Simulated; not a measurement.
The numbers below are computed, except where a source is named.
Species: At LXXV. Configuration: [Ne] 3s1. Level of theory: scalar-relativistic Kohn-Sham, exchange-only LDA, spin-polarised, spherical densities, finite nucleus; open shells are filled with parallel spins first (spin-orbit coupling, left out, can overturn this in heavy ions); Fermi nuclear charge, rms radius 5.5391 fm (a radial shooting solver on a logarithmic mesh with Libxc functionals).

Radial electron density D(r) = 4 pi r^2 rho(r):

r (bohr),D(r) (e/bohr),spin D(r)
0.0006575,7.927,0.137
0.000816,10.85,0.187
0.001013,14.74,0.252
0.001247,19.64,0.333
0.001547,26.19,0.439
0.001921,34.48,0.569
0.002384,44.69,0.723
0.002935,56.32,0.888
0.003642,69.97,1.06
0.004521,84.43,1.21
0.005566,97.81,1.30
0.006908,109.2,1.28
0.008573,116.0,1.11
0.01056,116.5,0.796
0.0131,110.8,0.372
0.01626,101.7,0.0377
0.02018,94.96,0.0828
0.02484,96.87,0.719
0.03083,109.8,1.92
0.03827,127.3,3.00
0.04712,135.1,2.96
0.05848,121.3,1.47
0.07258,86.82,0.0290
0.08936,49.89,1.17
0.1109,24.33,5.28
0.1376,13.41,8.52
0.1708,8.107,7.36
0.2103,3.767,3.70
0.261,0.9842,0.982
0.324,0.1267,0.127
0.3989,0.007833,0.00783
0.495,0.0001568,0.000157

D(r) has 2 maxima, at r = 0.00967, 0.0464 bohr, and minima at 0.0215 bohr, inside which lie 1.98 electrons.

Time and hardware: the calculation behind this took 0.09 s (wall time) on one thread (processor not recorded).
